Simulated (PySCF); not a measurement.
Isomers of C5H15NSi. Computed with PBE0-D3(BJ)/def2-SVP geometry optimisation, gas phase (PySCF 2.14.0). Energies are electronic, without zero-point or thermal terms, for one conformer each. No frequencies were run at this level. Point groups hold within 0.08 Å.

Question: Rank from lowest to highest electronic energy at this level (kcal/mol).
A. SiHMe2(NMeEt), `CCN(C)[SiH](C)C`
B. `[H][Si](C)(C)NC(C)C` (SiHMe2(NHiPr))
C. `[CH3:1][C:2]([CH3:3])([CH3:4])[SiH2:5][CH2:6][NH2:7]` with C2–Si5–C6–N7 -55°, Si5–C6–N7–H 179° and -63°

Answer: B (0.0), A (7.4), C (27.8).

```tsv
SMILES	E (Eh)	E rel (kcal/mol)	dipole (D)	point group	A, B, C (MHz)
[H][Si](C)(C)NC(C)C	-543.16090	0.0	0.79	C1	3172, 1314, 1037
[H][Si](C)(C)N(C)CC	-543.14907	7.4	0.70	C1	2923, 1403, 1154
CC(C)(C)[SiH2]CN	-543.11656	27.8	1.38	C1	3008, 1397, 1268
```

Question: How do the relative energies change in single points at B3LYP/pcSseg-1 (no added dispersion term) on the same geometries?

Answer: 
```
             SMILES  PBE0-D3(BJ)/def2-SVP (kcal/mol)  B3LYP/pcSseg-1 (kcal/mol)  shift
[H][Si](C)(C)NC(C)C                              0.0                        0.0    0.0
[H][Si](C)(C)N(C)CC                              7.4                        7.3   -0.1
   CC(C)(C)[SiH2]CN                             27.8                       30.9   +3.1
```

Each column counts from its own lowest isomer. The order is unchanged; the largest shift is 3.1 kcal/mol.

Wall-clock times with 22 atoms in the input: B3LYP/pcSseg-1 NMR shielding (3 runs), 17 to 60 s each; PBE0-D3(BJ)/def2-SVP geometry optimisation (3 runs), 93 s to 2.9 min each. They ran on 1 to 2 threads of various AMD EPYC, Arm Neoverse and Intel Xeon processors. The times give a sense of scale, and aren't a controlled comparison. The hosts were shared, so the times are rough.
